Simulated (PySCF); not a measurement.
HF$_{2}$, charge -1, singlet, geometry from GFN2-xTB, atoms displaced at random by about 0.02 Å a coordinate. Base run: HF/3-21G (PySCF).

The PySCF input:
```python
from pyscf import gto, scf
from pyscf.geomopt import geometric_solver

mol = gto.M(
    atom='''
F     0.007652    0.037324   -1.140536
H     0.000783   -0.000136    0.022470
F     0.000593    0.008032    1.156879
''',
    basis='3-21g',
    charge=-1,
    spin=0,
    verbose=3,
)

def method(m):
    mf = scf.RHF(m)
    return mf

conv, mol_eq = geometric_solver.kernel(method(mol), maxsteps=100)
print('optimisation converged:', conv)
print(mol_eq.tostring(format='xyz'))
mf = method(mol_eq)
mf.kernel()
```

Variants of this job, named by their change:

| change | ΔE vs base (kcal/mol) | optimiser steps |
|---|---|---|
| base | 0.000 | 5 |
| convergence_set = NWCHEM_LOOSE | 0.000 | 5 |
| trust = 0.5 | 0.000 | 5 |
| convergence_set = GAU_VERYTIGHT | 0.000 | 9 |
| coordsys = hdlc | 0.000 | 6 |
| coordsys = prim | 0.000 | 5 |
| convergence_set = GAU_LOOSE | 0.000 | 5 |
